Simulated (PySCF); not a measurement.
## Telling isomers of C₆H₄FNO apart by NMR

PySCF calculation with PBE0/pcSseg-1 with gauge-including orbitals and GFN2-xTB structure; gas phase, one averaged value for each set of equivalent atoms, one computed conformer, non-relativistic.

Scale: TMS for ¹H (σ = 31.72 ppm) and ¹³C (σ = 186.93 ppm) (reference shieldings calculated alike). Splittings of carbon signals by F and P are missing where no couplings were computed. Where no couplings were computed, multiplicities follow the n + 1 count of equivalent neighbours, and m marks all less simple cases (inequivalent or close neighbours, rings, F or P nearby). Shifts are as computed. Against solution values, carbons near 30 ppm lie about +3 ppm off and those near 130 ppm about +5 ppm (rms about the fit 2.1 ppm; single classes can miss by 10 ppm). Of 1328 compounds with measured shifts, 309 miss one by over three times the rms of a fit or turn the order of signals round; such compounds aren't used in these exercises. Signals without a measured value on file couldn't be tested in this way; 1H shifts scatter by 0.2 ppm about their fit, and single ones miss by 0.5 ppm.

(1) Tabulate the signals of `C/C(=C\C#N)C(F)=C=O`, `N#CC1(F)C=COC=C1` and their relative energies.

(2) What is the quickest way to tell C/C(=C\C#N)C(F)=C=O from N#CC1(F)C=COC=C1?

Results:

(1) 
```json
{"SMILES": "C/C(=C\\C#N)C(F)=C=O", "carbon types": "4×C 1×CH 1×CH3", "δC": "249.7, 152.2, 129.7, 121.6, 95.2, 16.3", "δH": "5.40 (m, 1H), 2.09 (s, 3H)", "E rel. (kcal/mol)": "10.0"}
{"SMILES": "N#CC1(F)C=COC=C1", "carbon types": "2×C 4×CH", "δC": "151.3, 121.8, 109.4, 75.8", "δH": "7.07 (m, 2H), 5.73 (m, 2H)", "E rel. (kcal/mol)": "0.0"}
```

Energies are electronic energies at PBE0/pcSseg-1 on these geometries, without zero-point or thermal terms, each for the one conformer computed, which needn't be the lowest.

(2) Count the carbon signals: 6 against 4. The first has a central carbon of a ketene (C) at 249.7 ppm, the second an alkene carbon bearing oxygen (CH) at 151.3 ppm. In the proton spectra the most deshielded non-exchanging signals are 5.40 (m, 1H) and 7.07 (m, 2H).

Timing: of two timed runs behind this (PBE0/pcSseg-1 NMR shielding; inputs of 13 atoms), the shorter took 23 s of wall time and the longer 29 s, on one thread of Arm Neoverse V1 or Arm Neoverse V2. The hosts were shared with other jobs.
